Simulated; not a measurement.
Program: an electronic-structure code.

Input file:

```yaml
crystal:
  lattice:
    - [8.1, 0.0, 0.0]
    - [0.0, 8.1, 0.0]
    - [0.0, 0.0, 8.1]
  atoms:
    - { symbol: Al, position: [0.49624779, -0.00356863, 0.00193671] }
    - { symbol: Al, position: [0.7534811, 0.25367305, 0.00194403] }
    - { symbol: Al, position: [0.75347182, -0.00355488, 0.24780586] }
    - { symbol: Al, position: [0.00429508, 0.00100759, 0.00432159] }
    - { symbol: Al, position: [0.24547876, 0.24911059, 0.00430297] }
    - { symbol: Al, position: [0.50080042, 0.50444641, 0.00430286] }
    - { symbol: Al, position: [0.7489048, 0.74563375, 0.00431658] }
    - { symbol: Al, position: [0.24548718, 0.00100308, 0.24551347] }
    - { symbol: Al, position: [0.49625842, 0.25366233, 0.2478269] }
    - { symbol: Al, position: [0.74890755, 0.50444585, 0.24550444] }
    - { symbol: Al, position: [0.48597355, -0.01386048, 0.48600365] }
    - { symbol: Al, position: [0.76382819, 0.26397083, 0.48598121] }
    - { symbol: Al, position: [0.76385144, -0.01390913, 0.76387192] }
    - { symbol: Al, position: [0.00235118, 0.50254291, 0.00238045] }
    - { symbol: Al, position: [0.24737815, 0.74756648, 0.00237942] }
    - { symbol: Al, position: [0.00428104, 0.24911113, 0.24550015] }
    - { symbol: Al, position: [0.24738468, 0.50253735, 0.24741179] }
    - { symbol: Al, position: [0.50080322, 0.74565874, 0.24551617] }
    - { symbol: Al, position: [0.00190681, -0.00357008, 0.49627291] }
    - { symbol: Al, position: [0.24779142, 0.25366094, 0.49628724] }
    - { symbol: Al, position: [0.49625572, 0.50210727, 0.49628313] }
    - { symbol: Al, position: [0.75347979, 0.74799758, 0.49627892] }
    - { symbol: Al, position: [0.24777237, -0.00355386, 0.75350029] }
    - { symbol: Al, position: [0.48596021, 0.26396186, 0.7638389] }
    - { symbol: Al, position: [0.753473, 0.50213129, 0.75350264] }
    - { symbol: Al, position: [0.00235078, 0.74756579, 0.2474051] }
    - { symbol: Al, position: [0.00428192, 0.50445199, 0.50083102] }
    - { symbol: Al, position: [0.2454891, 0.74565759, 0.50083417] }
    - { symbol: Al, position: [0.00191157, 0.25367517, 0.75351318] }
    - { symbol: Al, position: [0.24548079, 0.50444321, 0.74893931] }
    - { symbol: Al, position: [0.49625158, 0.74800021, 0.75351034] }
    - { symbol: Al, position: [0.0042916, 0.74563226, 0.74893578] }
    - { symbol: C, position: [0.62492595, 0.12503881, 0.62493796] }
basis:
  ecutwfc: 420.0
kpoints:
  mp_grid: { grid: [2, 2, 2] }
hamiltonian:
  xc: lda
scf:
  occupations: { method: gaussian, width: 0.15 }
  lower_state_search: "off"
  max_iter: 72
neb:
  images: 2
  f_tol: 0.05
  max_iterations: 8
  order_check: false
  climbing: false
  final_atoms:
    - { symbol: C, position: [0.62503285, 0.12501112, 0.3749995] }
    - { symbol: Al, position: [0.00231843, 0.74744947, 0.75244107] }
    - { symbol: Al, position: [0.50077303, 0.74557166, 0.75432349] }
    - { symbol: Al, position: [0.24738068, 0.50239255, 0.75243963] }
    - { symbol: Al, position: [0.00427865, 0.24896732, 0.7543948] }
    - { symbol: Al, position: [0.24548401, 0.74555852, 0.49902371] }
    - { symbol: Al, position: [0.00428004, 0.50434974, 0.49901896] }
    - { symbol: Al, position: [0.00425411, 0.74552466, 0.25090674] }
    - { symbol: Al, position: [0.74888469, 0.50434829, 0.75439497] }
    - { symbol: Al, position: [0.49621469, 0.25354141, 0.75202302] }
    - { symbol: Al, position: [0.24549102, 0.00085652, 0.75433041] }
    - { symbol: Al, position: [0.7534571, 0.74784153, 0.50359063] }
    - { symbol: Al, position: [0.49621241, 0.50196248, 0.50359614] }
    - { symbol: Al, position: [0.24774552, 0.25353852, 0.50358954] }
    - { symbol: Al, position: [0.00187253, -0.00371454, 0.5035971] }
    - { symbol: Al, position: [0.4962164, 0.74784883, 0.24634276] }
    - { symbol: Al, position: [0.24547222, 0.5043024, 0.25090729] }
    - { symbol: Al, position: [0.00187029, 0.25354166, 0.24633657] }
    - { symbol: Al, position: [0.24738672, 0.7474559, -0.00249909] }
    - { symbol: Al, position: [0.00231781, 0.50239308, -0.00250349] }
    - { symbol: Al, position: [0.75345577, -0.00370891, 0.75202231] }
    - { symbol: Al, position: [0.7638654, 0.26394349, 0.51399227] }
    - { symbol: Al, position: [0.48596033, -0.01393489, 0.5138018] }
    - { symbol: Al, position: [0.75345453, 0.5019591, 0.24633954] }
    - { symbol: Al, position: [0.48592339, 0.26379335, 0.23608317] }
    - { symbol: Al, position: [0.24775495, -0.00370455, 0.24634558] }
    - { symbol: Al, position: [0.74888635, 0.74552202, -0.00442952] }
    - { symbol: Al, position: [0.50076979, 0.50429609, -0.00440016] }
    - { symbol: Al, position: [0.24546789, 0.24897132, -0.00440913] }
    - { symbol: Al, position: [0.0042541, 0.00085354, -0.00442797] }
    - { symbol: Al, position: [0.76378451, -0.01403934, 0.23601639] }
    - { symbol: Al, position: [0.75345607, 0.25353922, -0.00209254] }
    - { symbol: Al, position: [0.49621434, -0.00370967, -0.00208949] }
```

Run as:

```bash
$ dft run input.yaml --threads 2 --pin off --max-ram 5120MiB --backend cpu --events-out ev --progress --plain --runs-dir out
```

Question: What does the program answer?

Answer: The input was rejected before any iteration.

```
Error: 2 input errors — fix all and re-run
  1. invalid value for `neb.final_atoms`: atom 0 is C but atom 0 of crystal.atoms is Al — the final endpoint must list the same atoms in the same order
  2. invalid value for `neb.final_atoms`: atom 32 is Al but atom 32 of crystal.atoms is C — the final endpoint must list the same atoms in the same order
```

The LDA path search behind this (33 atoms in its input) lasted 0.02 s of wall time on 2 threads of Intel Xeon Platinum 8488C (Sapphire Rapids). The host was shared, so the time is rough. The program was a development build.
